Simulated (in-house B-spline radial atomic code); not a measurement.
A run on Tc VI (Tc5+) (an excited or competing configuration) that did not converge. Method: scalar-relativistic (X2C) wB97X, spin-polarised, spherical fractional occupations, exact exchange averaged over the configuration, Fermi nucleus of rms radius 4.41117 fm; computed with an all-electron radial atomic-structure program (B-spline basis).

Command:
```bash
python run_scf.py task.json out
```
Settings (nuclear radius in fm, mass in u):
```
Z                43
configuration    [Ar] 3d9 4s2 4p6 4d2 5f1
hamiltonian      x2c
method           wb97x
spin_polarised   True
nucleus          fermi
rms_radius       4.41117
atomic_mass      96.90636
speed_of_light   137.035999084
exact_exchange   averaged over the configuration
```

First and last ten iterations of the last attempt (damped for 15 steps, keeping 80 % of the old Fock matrix, then DIIS):
```
 iter        energy (Eh)    residual
    1       -4258.811168    6.42e-01
    2       -4266.460980    3.19e-01
    3       -4267.434516    2.18e-01
    4       -4267.918918    1.48e-01
    5       -4268.159048    1.07e-01
    6       -4268.277679    7.80e-02
    7       -4268.336601    5.75e-02
    8       -4268.366237    4.25e-02
    9       -4268.381320    3.16e-02
   10       -4268.389039    2.35e-02
  111       -4268.397952    1.67e-05
  112       -4268.397952    1.55e-05
  113       -4268.397952    1.23e-05
  114       -4268.397952    1.03e-05
  115       -4268.397952    2.54e-05
  116       -4268.397952    2.30e-05
  117       -4268.397952    3.13e-05
  118       -4268.397952    3.25e-05
  119       -4268.397952    2.34e-05
  120       -4268.397952    3.99e-06
 not converged after 120 iterations
```

The smallest residual met was 3.3e-06; the threshold is about 4e-07. Over the last five steps the energy moves by less than 2e-08 hartree, but the orbitals didn't meet the threshold. Time taken, with all properties: 40 s on 1 thread of Intel(R) Xeon(R) Platinum 8259CL CPU @ 2.50GHz, on a shared host.
